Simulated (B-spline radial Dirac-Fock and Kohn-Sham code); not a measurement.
The computed values come from a radial B-spline solver: ΔSCF Dirac-Fock with Breit, self-energy and vacuum polarisation, finite nucleus, configuration average. The model has no electron correlation.

Question: Identify the element and charge state from the binding energies below (tabulated ground configuration; the least bound level is included).

| level | binding energy (eV) |
| --- | --- |
| L2 | 25022.9 |
| L3 | 20335.6 |
| M2 | 7279.6 |
| N1 | 2946.7 |
| N2 | 2765.3 |
| N5 | 2109.4 |
| N6,7 | 1732.3 |

Answer: Cm³⁸⁺: Z = 96 with 58 electrons, [Kr] 4d10 4f12.

Question: An atom or ion in its tabulated ground configuration has these computed binding energies (the last is its least bound level). Which is it?

```csv
level,binding energy (eV)
K,42323.7
L2,6775.3
L3,6298.8
M3,1572.6
N1,617.4
N3,527.3
"N4,5",414.7
```

Answer: Pr¹⁵⁺: Z = 59 with 44 electrons, [Kr] 4d8. The hydrogen-like estimate √(E/Ry) = 55.8 for the K level lies 3.2 below Z (screening lowers it, relativity raises it); the outermost level, at 414.7 eV, fixes the charge.

Question: Identify the element and charge state from the binding energies below (tabulated ground configuration; the least bound level is included).

| level | binding energy (eV) |
| --- | --- |
| K | 181759.9 |
| L1 | 43224.4 |
| L3 | 33403.4 |
| M1 | 16796.5 |
| M2 | 16393.2 |
| M3 | 14016.8 |
| M4,5 | 13326.9 |

Answer: Hs⁸⁹⁺: Z = 108 with 19 electrons, [Ar] 3d1. The hydrogen-like estimate √(E/Ry) = 115.6 for the K level lies 7.6 above Z (screening lowers it, relativity raises it); the outermost level, at 13326.9 eV, fixes the charge.

Question: Identify the element and charge state from the binding energies below (tabulated ground configuration; the least bound level is included).

| level | binding energy (eV) |
| --- | --- |
| L1 | 13091.3 |
| M2 | 2912.6 |
| N2 | 668.2 |
| N4 | 409.2 |
| N5 | 394.7 |
| N6 | 164.8 |
| O4,5 | 99.99 |

Answer: Os⁷⁺: Z = 76 with 69 electrons, [Xe] 4f14 5d1.

Question: An atom or ion in its tabulated ground configuration has these computed binding energies (the last is its least bound level). Which is it?

```csv
level,binding energy (eV)
K,52365.0
L1,11659.2
L2,11264.7
L3,10600.6
M1,4729.2
```

Answer: Eu⁵¹⁺: Z = 63 with 12 electrons, [Ne] 3s2. The hydrogen-like estimate √(E/Ry) = 62.0 for the K level lies 1.0 below Z (screening lowers it, relativity raises it); the outermost level, at 4729.2 eV, fixes the charge.
